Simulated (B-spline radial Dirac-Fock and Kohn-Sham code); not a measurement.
## How the binding energies of Fm⁵⁺ add up

System: Fm⁵⁺, configuration [Rn] 5f9; nuclear rms radius 5.8852 fm (A = 257).

These are calculated numbers from a radial B-spline solver; the model is multi-electron Dirac-Fock with separately optimised hole states, Breit and Lamb-shift corrections added in first order. Correlation and solid-state effects are left out. Energies are counted from the vacuum level.

All terms are in eV, carry their sign (relaxation lowers the binding energy) and add up to the binding energy; ⟨r⟩ is the mean radius of the orbital in the initial state.

```
subshell  −ε (Koopmans)  relaxation    Breit  self-energy  vacuum polarisation  binding energy  ⟨r⟩ (bohr)
      1s       143100.0     -112.46  -645.27      -483.79               137.63        141996.1       0.012
      2s        27873.9      -66.92   -83.86       -84.06                23.44         27662.5       0.049
   2p1/2        26938.9      -73.47  -139.10       -11.23                 3.77         26718.9       0.040
   2p3/2        21087.2      -65.44   -68.81        -7.85                -0.66         20944.5       0.051
      3s         7363.4      -38.14   -17.22       -19.75                 5.57          7293.9       0.129
   3p1/2         6935.2      -40.00   -28.87        -3.18                 1.00          6864.1       0.121
   3p3/2         5545.5      -35.57   -13.34        -2.17                -0.21          5494.2       0.141
   3d3/2         4884.5      -39.65   -12.34         1.15                -0.24          4833.5       0.121
   3d5/2         4619.4      -38.26    -8.19         0.50                -0.22          4573.2       0.127
      4s         2063.6      -18.14    -4.16        -5.42                 1.54          2037.4       0.279
   4p1/2         1864.0      -18.42    -7.10        -0.77                 0.27          1838.0       0.276
   4p3/2         1482.4      -16.10    -2.78        -0.51                -0.07          1462.9       0.314
   4d3/2         1168.6      -16.58    -2.22         0.35                -0.08          1150.1       0.308
   4d5/2         1100.4      -15.93    -1.18         0.19                -0.07          1083.4       0.318
   4f5/2          686.9      -17.20    -0.21         0.33                -0.06           669.8       0.302
   4f7/2          668.2      -16.83     0.26         0.26                -0.06           651.9       0.307
      5s          544.0       -7.23    -0.99        -1.44                 0.41           534.8       0.570
   5p1/2          459.4       -6.94    -1.66        -0.17                 0.06           450.7       0.588
   5p3/2          361.0       -5.65    -0.53        -0.10                -0.03           354.7       0.665
   5d3/2          234.2       -4.92    -0.31         0.11                -0.02           229.0       0.726
   5d5/2          219.1       -4.57    -0.09         0.07                -0.02           214.5       0.752
      5f          78.43       -2.73     0.14         0.06                -0.01           75.89       0.995
      6s          134.4       -1.22    -0.20        -0.32                 0.09           132.7       1.224
   6p1/2          104.8       -1.08    -0.31        -0.03                 0.01           103.4       1.322
   6p3/2          85.36       -0.67    -0.08        -0.01                -0.01           84.59       1.522
```

For the deepest level, K (1s), the Breit terms make up -0.454 % of the binding energy, QED -0.244 % and orbital relaxation -0.079 %.

Going to the tabulated ground configuration of the next ion removes an electron from O6,7 (5f), computed at 75.89 eV. NIST lists 74 ± 2 eV as the ionisation energy of this species (theoretical), -1.89 eV from the computed value, within the stated uncertainty.
